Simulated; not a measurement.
Mulliken charges of CH$_{3}$BF$_{2}$S (`FBSCF`) from B3LYP/def2-TZVPP (PBE0-D4/def2-TZVP geometry).

```tsv
atom	x (Å)	y (Å)	z (Å)	charge (e)
F1	-1.809	-0.038	0.469	-0.232
B2	-0.877	0.629	1.129	0.243
S3	0.847	0.560	0.647	-0.101
C4	0.788	-0.500	-0.817	0.059
F5	0.575	0.232	-1.954	-0.221
H6	-1.177	1.285	2.080	0.015
H7	1.758	-0.993	-0.896	0.121
H8	-0.013	-1.231	-0.713	0.117
```

Task: By hand: the dipole of these point charges (1 e Å = 4.8032 D).

Result: Σ q r = (0.234, -0.221, 0.323) e Å, of length 0.456 e Å = 2.19 D.

Task: How does the dipole of the full density compare? (Estimate.)

Result: The calculation gave: (0.137, -0.241, 0.155) e Å, 1.53 D; the point charges give 1.43 times that, at 21° from its direction.

Point charges leave out the atoms' own dipoles, such as those of lone pairs, and Mulliken's split depends on the basis, so the two needn't agree.

B3LYP here is the variant with VWN-RPA as its local correlation; programs differ in this.

Wall times of runs on this molecule (8 atoms): PBE0-D4/def2-TZVPP single point, 3.8 s; PBE0-D4/def2-TZVP relaxation, 39 s; PBE0-D4/def2-TZVP vibrational analysis, 2.3 min. They ran on 2 threads of Arm Neoverse V1. The hosts were shared, and the program was a development build.
